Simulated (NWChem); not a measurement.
# BPH6; SMILES of its parts B.P

```xyz
8

B      0.0000     0.0000    -1.3637
H      0.7627     0.9071    -1.6541
H      0.4043    -1.1141    -1.6541
H     -1.1670     0.2069    -1.6541
P      0.0000     0.0000     0.5579
H      1.2305    -0.2182     1.2255
H     -0.8042    -0.9566     1.2255
H     -0.4263     1.1748     1.2255
```
Atoms are numbered in this order, from 1.

Geometry: optimised at PBE0/def2-SVP. B3LYP is NWChem's, with the RPA form of VWN correlation.

 Unshifted, non-relativistic core excitations; the lowest 4 roots alone, so stronger bands may lie above.

List the first P K-edge excitations from B3LYP/6-311G** (spherical d), restricted-window TDA (NWChem).


```
state  energy (eV)  dipole oscillator strength           leading excitation (squared amplitude)
-----  -----------  --------------------------  -----------------------------------------------
S1          2096.4                      0.0043  1s of atom 5 or its equivalents → LUMO+1 (0.96)
S2          2096.4                      0.0043  1s of atom 5 or its equivalents → LUMO+2 (0.96)
S3          2096.7                      0.0012    1s of atom 5 or its equivalents → LUMO (0.99)
S4          2097.4                      0.0002  1s of atom 5 or its equivalents → LUMO+3 (0.98)
```
